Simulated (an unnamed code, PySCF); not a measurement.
Process, species as SMILES: [CH2][SiH](C)[SiH3] -> [CH2-][SiH](C)[SiH3] (an electron is taken up)
Structures are relaxed separately at B3LYP-D3(BJ)/def2-TZVP in the unnamed code, one conformer each, not searched for the lowest. Frequencies are from the unnamed code or PySCF.

Quantity: adiabatic electron affinity (0 K, with B3LYP-D3(BJ) harmonic zero-point energies), positive where the reaction releases energy, in eV. Correlated levels leave the core frozen unless marked. Open shells are spin-unrestricted. Spin-orbit coupling is left out. No relativistic terms. Anions need diffuse functions: aug- sets have them; def2-D sets add few; the other sets have none. CBS(X,Y): correlation extrapolated as X^-3; Hartree-Fock from the larger set. [CCSD(T)-MP2]/basis is that difference in the basis named.

| level | program | adiabatic electron affinity (eV) |
|---|---|---|
| PBE/def2-TZVPD | unnamed code | 1.34 |
| BLYP-D4/def2-TZVPD | unnamed code + dftd4 | [?] |
| r2SCAN-D4/def2-TZVPD | unnamed code + dftd4 | 1.12 |
| PBE0/STO-3G | unnamed code | -3.96 |
| PBE0/6-31G* | unnamed code | [?] |
| PBE0-D3(BJ)/def2-TZVP | unnamed code + dftd3 | 1.07 |
| PBE0-D3(BJ)/def2-TZVPD | unnamed code + dftd3 | 1.15 |
| PBE0-D4/def2-TZVPD | unnamed code + dftd4 | 1.20 |
| PBE0/def2-TZVP | unnamed code | 1.08 |
| BHLYP-D3(BJ)/def2-TZVPD | unnamed code + dftd3 | 0.88 |
| r2SCAN0/def2-TZVPD | unnamed code | 1.01 |
| PBE-QIDH/def2-TZVPD | unnamed code | 1.15 |
| SCS-MP2/STO-3G | unnamed code | -5.42 |
| SCS-MP2/aug-cc-pV(D+d)Z | unnamed code | 1.16 |
| SCS-MP2/cc-pV(D+d)Z | unnamed code | 0.62 |
| SCS-MP2/cc-pV(Q+d)Z | unnamed code | 1.23 |
| RI-MP2/CBS(aug-cc-pV(T+d)Z,aug-cc-pV(Q+d)Z)+[CCSD(T)-MP2]/aug-cc-pV(T+d)Z | unnamed code | 1.34 |

Task: Fill in the missing entries.

Result: 
- BLYP-D4/def2-TZVPD, adiabatic electron affinity (eV): 1.33
- PBE0/6-31G*, adiabatic electron affinity (eV): 0.66
